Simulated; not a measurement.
Values are calculated unless marked as measured or tabulated.
Problem. Coulomb parameter of the 4d shell of the cadmium ion Cd3+ in the model configuration [Kr] 4d8 5p1, as a second difference U = [E(n + 0.5) + E(n - 0.5) - 2 E(n)] / (0.5)^2 with all orbitals relaxed. "Bare": the charge of the atom changes with n. "Screened": the 5p shell takes up the change at fixed total charge, which measures U(4d,4d) + U(5p,5p) - 2 U(4d,5p). Code: a radial shooting solver on a logarithmic mesh with Libxc functionals. Model: Dirac Kohn-Sham, BLYP, spin-unpolarised, spherical densities, finite nucleus; open shells are shared between the two j in proportion to 2j + 1; Fermi nuclear charge, rms radius 4.6087 fm. Estimate both.

Solution. U(bare) = 16.271 eV, U(screened by 5p) = 3.829 eV.

Cost: 5 timed runs behind this took 0.14 s of wall time each, on one thread (processor not recorded).
